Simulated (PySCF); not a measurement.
2-bromobutane, C4H9Br.
Z-matrix (Å and degrees, GFN2-xTB geometry), rows numbered from 1:
```
C 
C   1  1.5235
C   2  1.5214  1  112.97
C   3  1.5168  2  112.94  1  -173.18
Br  3  1.9793  2  109.45  1    65.89
H   1  1.0887  2  110.67  3    59.61
H   1  1.0879  2  110.73  3   -60.72
H   1  1.0872  2  110.24  3   179.53
H   2  1.0943  1  109.38  3  -119.84
H   2  1.0930  1  109.74  3   122.21
H   3  1.0928  2  110.59  1   -48.42
H   4  1.0892  3  109.66  2    62.57
H   4  1.0887  3  110.66  2   -57.15
H   4  1.0882  3  110.87  2  -177.56
```

The closed-shell SCF was solved with PySCF and density fitting under several settings on one GFN2-xTB geometry (grid level 2 and gas phase unless stated).

```
                                                                 settings  basis functions  SCF cycles      E (Eh)  HOMO (eV)  LUMO (eV)  dipole (D)
                                                            PBE0/pcSseg-1              154          11  -2731.2203      -7.74       0.14        2.21
                                                           PBE0/def2-SVPD              193          11  -2731.1043      -7.79      -0.11        2.29
wB97X/aug-pcSseg-1, damping 0.2 at the start, DIIS from the seventh cycle              235          11  -2731.7182     -10.19       1.02        2.33
     PBE0/pcSseg-1, damping 0.3 at the start, DIIS from the seventh cycle              154          11  -2731.2203      -7.74       0.14        2.21
                                  BHandHLYP/pcSseg-1, IEF-PCM cyclohexane              154          11  -2731.5943      -8.92       1.33        2.56
                                        OPBE/pcSseg-1, IEF-PCM chloroform              154          12  -2732.4004      -6.60      -0.81        2.76
                                    B97-2/aug-cc-pVDZ, level shift 0.3 Eh              209          12  -2732.6246      -7.50      -0.16        2.32
```

Estimate the row for these settings: PBE0/pcSseg-0, fitting basis def2-universal-jkfit.

```csv
settings,basis functions,SCF cycles,E (Eh),HOMO (eV),LUMO (eV),dipole (D)
"PBE0/pcSseg-0, fitting basis def2-universal-jkfit",79,9,-2728.2922,-7.65,0.34,2.26
```

Over all rows, what range does the HOMO–LUMO gap span?

From 5.79 eV (OPBE/pcSseg-1, IEF-PCM chloroform) to 11.21 eV (wB97X/aug-pcSseg-1, damping 0.2 at the start, DIIS from the seventh cycle). The functional of the narrowest has no exact exchange, that of the widest range-separated exact exchange.

And the dipole moment?

From 2.21 D to 2.76 D; the largest is 1.25 times the smallest, and the median is 2.30 D.

Compare two rows with the functional PBE0: PBE0/pcSseg-0, fitting basis def2-universal-jkfit and PBE0/pcSseg-1, damping 0.3 at the start, DIIS from the seventh cycle. Which energy is lower, and by how much?

PBE0/pcSseg-1, damping 0.3 at the start, DIIS from the seventh cycle (154 functions) lies 2.9281 Eh or 1837 kcal/mol below PBE0/pcSseg-0, fitting basis def2-universal-jkfit (79 functions).

Cycle counts include a coarse-grid stage where the run had one. Geometry: GFN2-xTB, one conformer.

Wall time of the runs with 14 atoms in the input: PBE0/pcSseg-0 indirect spin-spin coupling, 5.8 s; OPBE/pcSseg-1 NMR shielding, 10 s; PBE0/pcSseg-1 NMR shielding (2 runs), 12 to 13 s each; TDDFT PBE0/def2-SVPD, 19 s; TDDFT BHandHLYP/pcSseg-1, 20 s; TDDFT B97-2/aug-cc-pVDZ, 23 s; wB97X/aug-pcSseg-1 NMR shielding, 35 s. They ran on one thread of Arm Neoverse V2. This isn't a like-for-like benchmark. The hosts were shared, so the times are rough.
